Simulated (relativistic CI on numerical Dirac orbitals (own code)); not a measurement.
# Cn74+: computed level list

Computed by Dirac-Coulomb-Breit CI, orbitals from a KLI potential per configuration, a model potential for QED, unscaled Slater integrals (own radial code, finite nucleus).

CI space (outside the closed core [Ar] 3d10): 4s2 4p6 4d2, 4s2 4p6 4d 4f, 4s2 4p5 4d3, 4s2 4p5 4d2 4f, 4s 4p6 4d3, 4s 4p6 4d2 4f, 4s2 4p6 4f 5s, 4s2 4p6 4d 5s, 4s2 4p6 4d 5p, 4s2 4p5 4d2 5s, 4s2 4p6 4d 5d, 4s2 4p6 4d 5f, 4s2 4p6 5s 5p, 4s2 4p6 4d 5g, 4s2 4p6 4d 6s, 4s 4p6 4d2 5s, 4s2 4p6 4f2, 4s2 4p5 4f3, 4s 4p6 4f3, 4p6 4d4, 4p5 4d5, 4p5 4d4 4f, 4s2 4p6 4f 5p, 4s2 4p5 4f2 5p, 4s 4p6 4f2 5p, 4s2 4p6 5s2, 4s2 4p5 4f 5s2, 4s 4p6 4f 5s2, 4s2 4p6 5p2, 4s2 4p5 4f 5p2, 4s 4p6 4f 5p2, 4s 4p6 4d 5s2, 4s 4p5 4d 4f 5s2, 4p6 4d 4f 5s2. Double excitations out of closed p, d and f shells are left out; levels of such configurations are missing from the list, as are those of other unlisted configurations, and high levels can miss mixing partners. These lack a partner that the ground configuration has and come out too high: 4s2 4p5 4d2 5s, 4s 4p6 4d2 5s.

The lowest level is 4s2 4p6 4d2 3F_2, with 69 % of that term; Hund's rules for 4s2 4p6 4d2 give 3F with J = 2, in agreement.

```tsv
No.	Configuration	Term	J	E (Ry)	%	Landé g
1	4s2 4p6 4d2	3F	2	0.0000	69	0.775
2	4s2 4p6 4d2	3P	0	1.2496	63	
3	4s2 4p6 4d2	3F	3	11.7090	100	1.070
4	4s2 4p6 4d2	3P	2	12.2341	50	1.158
5	4s2 4p6 4d2	1G	4	12.4556	77	1.043
6	4s2 4p6 4d2	3P	1	12.4607	100	1.489
7	4p5 4d3(2D)	3D°	2	22.9142	28	1.072
8	4p5 4d3(2D)	3P°	1	23.3548	24	1.036
9	4p5 4d3(2D)	3P°	0	23.3908	52	
10	4p5 4d3(2D)	3F°	3	23.5423	26	1.054
11	4s2 4p6 4d2	3F	4	23.8371	77	1.180
12	4s2 4p6 4d2	1D	2	24.2929	48	1.192
13	4s2 4p6 4d2	1S	0	25.5407	63	
14	4p5 4d3(4F)	5F°	3	33.9982	36	1.251
15	4p5 4d3(4P)	5S°	2	34.3591	23	1.436
16	4p5 4d3(4F)	5G°	4	34.3778	30	1.173
17	4p5 4d3(4F)	5D°	2	34.7325	37	1.143
18	4p5 4d3(4F)	5D°	1	34.7363	40	1.020
19	4p5 4d3(2F)	3G°	5	34.8665	34	1.125
20	4p5 4d3(4F)	5D°	0	34.8916	42	
21	4p5 4d3(2G)	3H°	6	34.8928	41	1.094
22	4p5 4d3(2G)	3F°	4	34.9145	27	1.059
23	4p5 4d3(4F)	3G°	3	34.9294	43	1.035
24	4p5 4d3(4F)	3G°	4	35.3560	34	1.084
25	4p5 4d3(4P)	3D°	2	35.4483	33	1.199
26	4p5 4d3(2P)	3S°	1	35.4621	31	1.598
27	4p5 4d3(2G)	3G°	3	35.6019	28	1.116
28	4p5 4d3(2G)	1H°	5	35.8934	33	1.057
29	4p5 4d3(2H)	3G°	3	36.0951	38	0.854
30	4p5 4d3(2D)	3F°	4	36.4317	45	1.185
```

Energies count from the lowest computed level; ° marks odd parity. Percentages are summed over parent terms; the parents shown are those of the largest component, closed shells are left out there.

The mean weight of the leading LS term, summed over parents, in these 30 levels is 46 %, and that of the leading jj configuration (from the same eigenvectors) 98 %, so jj coupling describes them better and the LS labels are nominal.

At this charge energies of transitions that change n are usually good to better than 1 %, and those within a shell (Δn = 0) to a few per cent.

LS names give the leading component of a level, which can be under half, so a name can repeat, a term be missing and a line seem to break the LS rules.

Time and hardware: the run behind this took 7.3 s on one thread of Arm Neoverse V1. The host was shared with other jobs.
